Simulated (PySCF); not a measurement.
C4H12NSi, charge +1, singlet, geometry from GFN2-xTB (a state made from the parent by changing its charge); PySCF with DF-R2SCAN/6-311G**.

Input for PySCF:
```python
from pyscf import gto, scf, dft

mol = gto.M(
    atom='''
C     1.506912   -0.964857    1.180814
N     0.932388   -0.187133    0.092915
C     1.955688    0.269902   -0.835757
Si   -0.710271    0.142554   -0.070780
C    -1.865289   -0.556171    1.235660
C    -1.239849    1.179382   -1.545094
H     2.026638   -1.834812    0.776817
H     2.231695   -0.356971    1.724228
H     0.744370   -1.303905    1.875299
H     2.481949   -0.589073   -1.254502
H     2.681558    0.889862   -0.307634
H     1.527449    0.847943   -1.648907
H    -2.899950   -0.299192    1.012779
H    -1.805798   -1.642692    1.289886
H    -1.640359   -0.162950    2.226489
H    -0.760472    2.157751   -1.545621
H    -0.998687    0.692616   -2.489477
H    -2.316090    1.346069   -1.532570
''',
    basis='6-311g**',
    charge=1,
    spin=0,
    verbose=5,
)

mf = dft.RKS(mol)
mf.xc = 'r2scan'
mf = mf.density_fit(auxbasis='def2-universal-jkfit')
mf.kernel()
mf.analyze()
```

It wrote (shortened):

```
PySCF version 2.14.0

[INPUT] verbose = 5
[INPUT] max_memory = 4000
[INPUT] num. atoms = 18
[INPUT] num. electrons = 56
[INPUT] charge = 1
[INPUT] spin (= nelec alpha-beta = 2S) = 0
[INPUT] symmetry False subgroup None
[INPUT] Mole.unit = angstrom
[INPUT] Symbol           X                Y                Z      unit          X                Y                Z       unit  Magmom
[...]
[INPUT] ---------------- BASIS SET ----------------
[INPUT] l, kappa, [nprim/nctr], expnt,             c_1 c_2 ...
[INPUT] N
[...]
                                949.044           0.0149613
                                218.776           0.0735006
                                63.6916           0.248937
                                18.8282           0.60246
                                2.72023           0.256202
[...]
                                7.02614           0.921666
                                2.11205           -0.00256919
[...]
                                7.02614           0.237403
                                2.11205           0.817592
[...]
[INPUT] C
[...]
                                682.024           0.0152306
                                154.973           0.0761269
                                44.4553           0.260801
                                13.029            0.616462
                                1.82773           0.221006
[...]
                                4.80331           0.919999
                                1.45933           -0.00303068
[...]
                                4.80331           0.237594
                                1.45933           0.815854
[...]
[INPUT] Si
[...]
                                10354.94          0.005932
                                2333.8796         0.031088
                                657.14295         0.124967
                                214.30113         0.386897
                                77.629168         0.554888
[...]
                                30.630807         0.627765
                                12.801295         0.247623
[...]
                                78.900366         0.068299
                                24.98815          0.290958
                                9.219711          0.732117
[...]
                                1.45131           0.439148
[...]
[INPUT] H
[...]
                                5.09479           0.190373
                                1.15879           0.852161
[...]
nuclear repulsion = 312.766844009981
number of shells = 100
number of NR pGTOs = 296
number of NR cGTOs = 188
basis = 6-311g**
ecp = {}

******** <class 'pyscf.df.df_jk.DFRKS'> ********
method = DFRKS
initial guess = minao
damping factor = 0
level_shift factor = 0
DIIS = <class 'pyscf.scf.diis.CDIIS'>
diis_start_cycle = 1
diis_space = 8
diis_damp = 0
SCF conv_tol = 1e-09
SCF conv_tol_grad = None
SCF max_cycles = 50
direct_scf = False
XC library pyscf.dft.libxc version 7.1.2
    S. Lehtola, C. Steigemann, M. J. T. Oliveira, and M. A. L. Marques,  SoftwareX 7, 1–5 (2018)
XC functionals = r2scan
    J. W. Furness, A. D. Kaplan, J. Ning, J. P. Perdew, and J. Sun,  J. Phys. Chem. Lett. 11, 8208–8215 (2020)
    J. W. Furness, A. D. Kaplan, J. Ning, J. P. Perdew, and J. Sun,  J. Phys. Chem. Lett. 11, 9248–9248 (2020)
    J. W. Furness, A. D. Kaplan, J. Ning, J. P. Perdew, and J. Sun,  J. Phys. Chem. Lett. 11, 8208–8215 (2020)
    J. W. Furness, A. D. Kaplan, J. Ning, J. P. Perdew, and J. Sun,  J. Phys. Chem. Lett. 11, 9248–9248 (2020)
radial grids:
    Treutler-Ahlrichs [JCP 102, 346 (1995); DOI:10.1063/1.469408] (M4) radial grids

becke partition: Becke, JCP 88, 2547 (1988); DOI:10.1063/1.454033
pruning grids: <function nwchem_prune>
grids dens level: 3
symmetrized grids: False
atomic radii adjust function: <function treutler_atomic_radii_adjust>
small_rho_cutoff = 0
Set gradient conv threshold to 3.16228e-05
Initial guess from minao.
[...]
converged SCF energy = -503.578478277703
Total Energy =                        -503.578478277703482
[...]
6 H 3s          -0.02607   0.00164  -0.00013
6 H 2px         -0.02313  -0.00093  -0.00043
6 H 2py          0.03845   0.00162   0.00001
6 H 2pz          0.02039   0.00605  -0.00019
7 H 1s           0.00491   0.00021   0.00001
7 H 2s           0.00568  -0.00023   0.00062
7 H 3s          -0.02606   0.00165  -0.00013
7 H 2px         -0.03251  -0.00197  -0.00039
7 H 2py         -0.02911  -0.00589   0.00025
7 H 2pz         -0.02290   0.00125  -0.00004
8 H 1s           0.00486   0.00014   0.00003
8 H 2s           0.00411  -0.00104   0.00061
8 H 3s          -0.02535   0.00183   0.00059
8 H 2px          0.03623   0.00629   0.00060
8 H 2py          0.01406  -0.00076  -0.00042
8 H 2pz         -0.02980  -0.00019   0.00053
9 H 1s          -0.00491   0.00021   0.00001
9 H 2s          -0.00568  -0.00023   0.00062
9 H 3s           0.02606   0.00165  -0.00013
9 H 2px          0.02262   0.00071  -0.00046
9 H 2py         -0.04017   0.00614  -0.00008
9 H 2pz         -0.01741  -0.00137  -0.00004
10 H 1s         -0.00491   0.00021   0.00001
10 H 2s         -0.00567  -0.00023   0.00062
10 H 3s          0.02607   0.00164  -0.00013
10 H 2px         0.03174  -0.00031  -0.00043
10 H 2py         0.02743  -0.00137   0.00016
10 H 2pz         0.02586  -0.00618   0.00011
11 H 1s         -0.00486   0.00014   0.00003
11 H 2s         -0.00411  -0.00104   0.00061
11 H 3s          0.02535   0.00183   0.00059
11 H 2px        -0.02173   0.00595   0.00081
11 H 2py         0.02569  -0.00170   0.00014
11 H 2pz        -0.03557   0.00141  -0.00039
12 H 1s          0.00002   0.00018   0.00008
12 H 2s          0.00039  -0.00130  -0.00159
12 H 3s          0.00101   0.00088   0.00176
12 H 2px         0.00023  -0.00001  -0.00110
12 H 2py        -0.00022   0.00036  -0.00086
12 H 2pz         0.00032  -0.00060   0.00155
13 H 1s         -0.00002   0.00005   0.00009
13 H 2s          0.00183   0.00193  -0.00163
13 H 3s         -0.00150  -0.00074   0.00204
13 H 2px         0.00048   0.00052  -0.00146
13 H 2py         0.00141   0.00077  -0.00039
13 H 2pz         0.00031   0.00107   0.00134
14 H 1s         -0.00002   0.00005   0.00009
14 H 2s          0.00178   0.00186  -0.00165
14 H 3s         -0.00156  -0.00074   0.00203
14 H 2px         0.00025   0.00033  -0.00151
14 H 2py        -0.00098  -0.00136  -0.00081
14 H 2pz        -0.00123  -0.00028   0.00106
15 H 1s          0.00002   0.00005   0.00009
15 H 2s         -0.00183   0.00193  -0.00163
15 H 3s          0.00150  -0.00074   0.00204
15 H 2px         0.00004   0.00038  -0.00091
15 H 2py         0.00150  -0.00095   0.00086
15 H 2pz         0.00026  -0.00098  -0.00158
16 H 1s          0.00002   0.00005   0.00009
16 H 2s         -0.00178   0.00186  -0.00165
16 H 3s          0.00156  -0.00074   0.00203
16 H 2px        -0.00037   0.00077  -0.00085
16 H 2py        -0.00085   0.00114   0.00128
16 H 2pz        -0.00130   0.00038  -0.00129
17 H 1s         -0.00002   0.00018   0.00008
17 H 2s         -0.00039  -0.00130  -0.00159
17 H 3s         -0.00101   0.00088   0.00176
17 H 2px        -0.00035  -0.00026  -0.00037
17 H 2py        -0.00011  -0.00030   0.00116
17 H 2pz         0.00026   0.00058  -0.00170
 ** Mulliken pop on meta-lowdin orthogonal AOs  **
 ** Mulliken pop  **
 ** Mulliken atomic charges  **
charge of    0C =     -0.23454
charge of    1N =     -0.29922
charge of    2C =     -0.23455
charge of    3Si =      1.03176
charge of    4C =     -0.58687
charge of    5C =     -0.58686
charge of    6H =      0.14520
charge of    7H =      0.14536
charge of    8H =      0.13416
charge of    9H =      0.14536
charge of   10H =      0.14520
charge of   11H =      0.13416
charge of   12H =      0.17533
charge of   13H =      0.17735
charge of   14H =      0.17773
charge of   15H =      0.17735
charge of   16H =      0.17773
charge of   17H =      0.17533

WARN: System has nonzero charge 1; the dipole moment is origin-dependent.
Location of origin: [0. 0. 0.]

Dipole moment(X, Y, Z, Debye): -0.93561,  0.18779, -0.09328
```
